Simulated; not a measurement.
Compare A (`CC/C=C\Br`) with its isomer B (`C/C=C(\C)Br`).

Computed with an electronic-structure code on PBE0-D4/def2-TZVP structures; ΔE is electronic, products minus reactants. CBS: MP2 limit from def2 TZ/QZ plus the TZ coupled-cluster correction, frozen cores. Double bonds are as drawn, so ΔE can hold a change between cis and trans. DFT in def2-TZVPP. B3LYP here is the variant with VWN-RPA as its local correlation; programs differ in this. For Br outer-core shells are correlated without core-valence functions, which leaves a few kJ/mol of doubt a bond. Scalar relativity is left out up to krypton. Each species was taken in one conformer, which may not be the lowest.

Question: Which isomer does CCSD(T)/CBS put lower? Give the gap. (An estimate is asked.)

Answer: The calculation gave: B, by 11.4 kJ/mol.

Question: Give E(B) − E(A) in kJ/mol with r2SCAN-D4, B3LYP-D4, HF/def2-TZVPP, PBE-D4, CCSD/def2-TZVPP, PBE0-D4, ωB97M-V. (Best estimate.)

Answer: Computed: r2SCAN-D4 -14.2, B3LYP-D4 -12.8, HF/def2-TZVPP -7.6, PBE-D4 -14.0, CCSD/def2-TZVPP -10.5, PBE0-D4 -13.3, ωB97M-V -12.1. None reverses the order clearly.

Largest T1 diagnostic: 0.009.

In def2-TZVPP, CCSD(T) changes the Hartree–Fock value by −3.8 kJ/mol (the triples alone add −0.9 kJ/mol) and MP2 changes it by −6.2 kJ/mol.

Wall-clock times of runs on species here (12 atoms): PBE-D4/def2-TZVPP single point (2 runs), 2.1 to 3.3 s each; B3LYP-D4/def2-TZVPP single point (2 runs), 4.7 to 6.5 s each; wB97M-V/def2-TZVPP single point (2 runs), 9 to 16 s each; CCSD(T)/def2-TZVPP single point (2 runs), 96 s to 6.3 min each. They ran on 4 threads of Arm Neoverse V1 or Intel Xeon 6975P-C. The hosts were shared, and the program was a development build.
